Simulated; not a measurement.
Values are calculated unless marked as measured or tabulated.
All-electron atom: Mt I in [Rn] 5f13 6d7 7s2 7p1 (a chosen configuration; the ground configuration is not known). Code: a radial shooting solver on a logarithmic mesh with Libxc functionals. Model: scalar-relativistic Kohn-Sham, r2SCAN, spin-polarised, spherical densities, finite nucleus; open shells are filled with parallel spins first (spin-orbit coupling, left out, can overturn this in heavy ions); meta-GGA in the generalised Kohn-Sham scheme; Fermi nuclear charge, rms radius 6.02 fm (estimated from 0.836 A^(1/3) + 0.57 fm).

Normalised radial functions P(r) = r R(r), r in bohr:

| r | 6p up | 7s up | 6d up |
|---|---|---|---|
| 0.002013 | 0.0151 | 0.0643 | 0.0001 |
| 0.002362 | 0.0191 | 0.0667 | 0.0002 |
| 0.002794 | 0.0245 | 0.0683 | 0.0003 |
| 0.003279 | 0.0309 | 0.0687 | 0.0005 |
| 0.003879 | 0.0393 | 0.0676 | 0.0008 |
| 0.004552 | 0.0492 | 0.0646 | 0.0012 |
| 0.005385 | 0.0618 | 0.0589 | 0.0018 |
| 0.006319 | 0.0763 | 0.0507 | 0.0027 |
| 0.007475 | 0.0942 | 0.0388 | 0.0041 |
| 0.008772 | 0.1139 | 0.0241 | 0.0060 |
| 0.01029 | 0.1358 | 0.0062 | 0.0089 |
| 0.01218 | 0.1602 | -0.0155 | 0.0132 |
| 0.01429 | 0.1834 | -0.0380 | 0.0192 |
| 0.0169 | 0.2049 | -0.0614 | 0.0279 |
| 0.01984 | 0.2193 | -0.0808 | 0.0394 |
| 0.02347 | 0.2230 | -0.0945 | 0.0554 |
| 0.02754 | 0.2102 | -0.0972 | 0.0751 |
| 0.03257 | 0.1740 | -0.0852 | 0.1004 |
| 0.03823 | 0.1142 | -0.0576 | 0.1283 |
| 0.04486 | 0.0300 | -0.0149 | 0.1575 |
| 0.05307 | -0.0775 | 0.0403 | 0.1852 |
| 0.06227 | -0.1827 | 0.0921 | 0.2022 |
| 0.07367 | -0.2701 | 0.1293 | 0.2012 |
| 0.08645 | -0.3018 | 0.1322 | 0.1732 |
| 0.1023 | -0.2538 | 0.0903 | 0.1091 |
| 0.12 | -0.1227 | 0.0108 | 0.0161 |
| 0.142 | 0.0807 | -0.0905 | -0.1016 |
| 0.1666 | 0.2790 | -0.1660 | -0.2067 |
| 0.1955 | 0.4029 | -0.1812 | -0.2710 |
| 0.2313 | 0.3770 | -0.1095 | -0.2597 |
| 0.2714 | 0.1809 | 0.0260 | -0.1586 |
| 0.321 | -0.1458 | 0.1775 | 0.0250 |
| 0.3767 | -0.4466 | 0.2542 | 0.2227 |
| 0.4457 | -0.5955 | 0.2057 | 0.3773 |
| 0.523 | -0.4854 | 0.0407 | 0.4082 |
| 0.6186 | -0.1207 | -0.1842 | 0.2879 |
| 0.726 | 0.3445 | -0.3454 | 0.0510 |
| 0.852 | 0.7679 | -0.3744 | -0.2442 |
| 1.008 | 1.0349 | -0.2372 | -0.5372 |
| 1.183 | 1.0740 | 0.0135 | -0.7384 |
| 1.399 | 0.9288 | 0.3170 | -0.8356 |
| 1.642 | 0.6962 | 0.5612 | -0.8218 |
| 1.942 | 0.4438 | 0.7105 | -0.7232 |
| 2.279 | 0.2511 | 0.7348 | -0.5846 |
| 2.696 | 0.1182 | 0.6569 | -0.4281 |
| 3.164 | 0.0492 | 0.5233 | -0.2927 |
| 3.713 | 0.0172 | 0.3728 | -0.1841 |
| 4.392 | 0.0046 | 0.2309 | -0.1024 |
| 5.154 | 0.0010 | 0.1290 | -0.0526 |
| 6.097 | 0.0002 | 0.0607 | -0.0231 |
| 7.155 | 0.0000 | 0.0250 | -0.0090 |
| 8.464 | 0.0000 | 0.0080 | -0.0028 |
| 9.932 | 0.0000 | 0.0021 | -0.0007 |
| 11.75 | 0.0000 | 0.0004 | -0.0001 |
| 13.79 | 0.0000 | 0.0001 | 0.0000 |

6p up: eigenvalue -59.438 eV, 4 radial nodes at r = 0.0471, 0.133, 0.299, 0.646 bohr, <r> = 1.24 bohr, 90 % of the charge inside 1.78 bohr. 7s up: eigenvalue -11.706 eV, 6 radial nodes at r = 0.0108, 0.0470, 0.122, 0.264, 0.539, 1.17 bohr, <r> = 2.52 bohr, 90 % of the charge inside 3.68 bohr. 6d up: eigenvalue -11.221 eV, 3 radial nodes at r = 0.123, 0.315, 0.747 bohr, <r> = 1.82 bohr, 90 % of the charge inside 2.76 bohr.

Run time: the run behind this took 0.45 s on one thread (processor not recorded).
